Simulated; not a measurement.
Reactions of `O[SiH2][AsH2]`.

Gas-phase electronic energies from the program, PBE0-D4/def2-TZVP geometries. CCSD(T)/CBS is the MP2 limit (def2-TZVPP, def2-QZVPP) plus CCSD(T) − MP2 in def2-TZVPP, frozen cores. This one scheme is used for every species. def2 core potentials past Kr. For As, Ge, I outer-core shells are correlated without core-valence functions, which leaves a few kJ/mol of doubt a bond. Scalar relativity is left out up to krypton. Each species was taken in one conformer, which may not be the lowest.

(1) Order these by ΔE at CCSD(T)/CBS, lowest first. (Estimate.)
A. `O[SiH2][AsH2]` + HI → `O[SiH2]I` + `[AsH3]`
B. `O[SiH2][AsH2]` + `C[SiH3]` → `C[SiH2][AsH2]` + `O[SiH3]`
C. `O[SiH2][AsH2]` + `[SiH3]C[CH2][GeH3]` → `[SiH3]CC[AsH2]` + `O[SiH2][GeH3]`
D. `O[SiH2][AsH2]` + `CO[SiH](S)Cl` → `O[SiH2][SiH](S)Cl` + `CO[AsH2]`
E. `O[SiH2][AsH2]` + H–F → `O[SiH2]F` + `[AsH3]`
F. `O[SiH2][AsH2]` + `OC[SiH2]F` → `OC[SiH2][AsH2]` + `O[SiH2]F`
G. `O[SiH2][AsH2]` + CH₃NH₂ → `CN[SiH2]O` + `[AsH3]`
H. `O[SiH2][AsH2]` + `OCN[SiH2]S` → `OCN[AsH2]` + `O[SiH2][SiH2]S`

Largest T1 diagnostic: 0.012, for `O[SiH2][SiH2]S`.

Results:

(1) E (-30.1 kcal/mol), A (-16.3 kcal/mol), G (-9.7 kcal/mol), F (-6.9 kcal/mol), B (-0.6 kcal/mol), C (+7.5 kcal/mol), H (+30.7 kcal/mol), D (+38.7 kcal/mol).

Wall-clock times of runs on species here: PBE0-D4/def2-TZVP vibrational analysis (17 runs), 1.2 s to 3.3 min each. They ran on 2 to 4 threads of various AMD EPYC and Arm Neoverse processors (where recorded), plus one NVIDIA H100 GPU for one of the runs. Some shared hosts and GPUs; development build.
